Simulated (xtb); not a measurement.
xtb input (GFN2-xTB):

```bash
xtb mol.xyz --gfn 2 --sp --chrg 1 --uhf 1
```
mol.xyz:
```
13

C     -1.19823066    -0.02351216    -1.57843553
C     -0.08607453    -0.32696609    -0.58283404
C      0.80738196    -1.46118098    -1.06810710
Se    -0.84233951    -0.92889150     1.16324289
Se     0.95675802     1.36352612    -0.38848410
H     -1.80205399    -0.91710901    -1.74095301
H     -1.85398159     0.77013617    -1.22226188
H     -0.77233702     0.28383986    -2.53786649
H      1.61883780    -1.66336253    -0.36996052
H      0.22146312    -2.37641100    -1.19225027
H      1.24479721    -1.19970840    -2.03238397
H     -1.52096095     0.34227918     1.45609312
H      1.83554552     0.85271405     0.67404438
```

End of the output:

```
         :::::::::::::::::::::::::::::::::::::::::::::::::::::
         ::                     SUMMARY                     ::
         :::::::::::::::::::::::::::::::::::::::::::::::::::::
         :: total energy             -16.362087317043 Eh    ::
         :: gradient norm              0.023758372734 Eh/a0 ::
         :: HOMO-LUMO gap              3.634069434471 eV    ::
         ::.................................................::
         :: SCC energy               -16.508241731607 Eh    ::
         :: -> isotropic ES            0.091409700448 Eh    ::
         :: -> anisotropic ES         -0.004713958459 Eh    ::
         :: -> anisotropic XC          0.007861755062 Eh    ::
         :: -> dispersion             -0.009529689946 Eh    ::
         :: repulsion energy           0.146154414564 Eh    ::
         :: add. restraining           0.000000000000 Eh    ::
         :: total charge               1.000000000000 e     ::
         :::::::::::::::::::::::::::::::::::::::::::::::::::::

           -------------------------------------------------
          |                Property Printout                |
           -------------------------------------------------

    * Orbital Energies and Occupations

         #    Occupation            Energy/Eh            Energy/eV
      -------------------------------------------------------------
         1        2.0000           -0.9335780             -25.4040
       ...           ...                  ...                  ...
         4        2.0000           -0.7763751             -21.1262
         5        2.0000           -0.7282384             -19.8164
         6        2.0000           -0.6941724             -18.8894
         7        2.0000           -0.6844950             -18.6261
         8        2.0000           -0.6763452             -18.4043
         9        2.0000           -0.6563992             -17.8615
        10        2.0000           -0.6407958             -17.4369
        11        2.0000           -0.6364717             -17.3193
        12        2.0000           -0.6262493             -17.0411
        13        2.0000           -0.6234711             -16.9655
        14        2.0000           -0.6071585             -16.5216
        15        1.9828           -0.5719090             -15.5624
        16        1.0172           -0.5642230             -15.3533 (HOMO)
        17                         -0.4306734             -11.7192 (LUMO)
        18                         -0.3914249             -10.6512
        19                         -0.3387393              -9.2176
        20                         -0.3242248              -8.8226
        21                         -0.1909130              -5.1950
        22                         -0.1794178              -4.8822
        23                         -0.1410262              -3.8375
        24                         -0.1342963              -3.6544
        25                         -0.1224093              -3.3309
        26                         -0.0934810              -2.5437
        27                         -0.0647541              -1.7620
       ...                                ...                  ...
        38                          0.7418018              20.1855
      -------------------------------------------------------------
                  HL-Gap            0.1335496 Eh            3.6341 eV
             Fermi-level           -0.5327571 Eh          -14.4971 eV

     #   Z          covCN         q      C6AA      α(0)
     1   6 C        3.839    -0.134    23.041     6.829
     2   6 C        3.870     0.014    20.289     6.405
     3   6 C        3.839    -0.134    23.041     6.829
     4  34 Se       2.060     0.208   228.891    26.362
     5  34 Se       2.060     0.208   228.891    26.362
     6   1 H        0.924     0.095     1.831     2.116
     7   1 H        0.925     0.081     1.973     2.197
     8   1 H        0.924     0.098     1.803     2.100
     9   1 H        0.925     0.081     1.973     2.197
    10   1 H        0.924     0.098     1.803     2.100
    11   1 H        0.924     0.095     1.831     2.116
    12   1 H        0.922     0.145     1.427     1.868
    13   1 H        0.922     0.145     1.427     1.868

 Mol. C6AA /au·bohr⁶  :       2999.905111
 Mol. C8AA /au·bohr⁸  :     134542.942992
 Mol. α(0) /au        :         89.347675

Wiberg/Mayer (AO) data.
largest (>0.10) Wiberg bond orders for each atom

 ---------------------------------------------------------------------------
     #   Z sym  total        # sym  WBO       # sym  WBO       # sym  WBO
 ---------------------------------------------------------------------------
     1   6 C    3.978 --     2 C    1.006     7 H    0.968     6 H    0.965
                             8 H    0.956
     2   6 C    3.950 --     1 C    1.006     3 C    1.006     5 Se   0.958
                             4 Se   0.958
     3   6 C    3.978 --     2 C    1.006     9 H    0.968    11 H    0.965
                            10 H    0.956
     4  34 Se   2.507 --    12 H    0.961     2 C    0.958     5 Se   0.455
     5  34 Se   2.507 --    13 H    0.961     2 C    0.958     4 Se   0.455
     6   1 H    0.991 --     1 C    0.965
     7   1 H    0.993 --     1 C    0.968
     8   1 H    0.990 --     1 C    0.956
     9   1 H    0.993 --     3 C    0.968
    10   1 H    0.990 --     3 C    0.956
    11   1 H    0.991 --     3 C    0.965
    12   1 H    0.979 --     4 Se   0.961
    13   1 H    0.979 --     5 Se   0.961
 ---------------------------------------------------------------------------

Topologies differ in total number of bonds
Writing topology from bond orders to xtbtopo.mol

molecular dipole:
                 x           y           z       tot (Debye)
 q only:       -0.010      -0.039      -0.069
   full:       -0.008      -0.029      -0.052       0.154
molecular quadrupole (traceless):
                xx          xy          yy          xz          yz          zz
 q only:        0.960       1.878      -1.374      -1.081       0.928       0.414
  q+dip:        1.423       1.897      -1.598      -1.200       0.899       0.176
   full:        1.665       2.277      -1.756      -1.472       0.844       0.091

           -------------------------------------------------
          | TOTAL ENERGY              -16.362087317043 Eh   |
Note: The following floating-point exceptions are signalling: IEEE_UNDERFLOW_FLAG IEEE_DENORMAL
normal termination of xtb
          | GRADIENT NORM               0.023758372734 Eh/α |
          | HOMO-LUMO GAP               3.634069434471 eV   |
           -------------------------------------------------

------------------------------------------------------------------------
------------------------------------------------------------------------
 total:
 SCF:
```
